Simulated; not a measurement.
An input meant for the cluster Cu₂Se (charge 0, singlet).

```yaml
crystal:
  periodic: [false, false, false]
  atoms:
    - {symbol: Cu, position_ang: [0.798363, -0.582256, -1.048132]}
    - {symbol: Cu, position_ang: [-0.626330, 1.293448, 0.098456]}
    - {symbol: Se, position_ang: [-0.172033, -0.711193, 0.949676]}
basis:
  gaussian: {orbitals: aug-cc-pVDZ, nuclear_model: gaussian}
total_charge: -1
magnetization: {spin_polarized: true, initial_magnetization: 2}
hamiltonian: {xc: {name: B3LYP5}}
scf: {omitted_lower_state_checks: [starts]}
```

```sh
$ dft run in.yaml --threads 4 --pin off --events-out ev --progress --plain --max-ram 3916MiB
```

Shortened log:

```
Error: a molecule whose nuclei and cores have a total charge of 92 cannot have a net charge of -1 together with 2 unpaired electrons
```

Question: What is wrong with this run?

Answer: The number of unpaired electrons doesn't fit the electron count. The input was rejected before any iteration.

Time and hardware: the calculation behind this (3 atoms in its input) lasted 0.05 s of wall time on 4 threads of AMD EPYC 7R43. The host was shared with other jobs. The program was a development build.
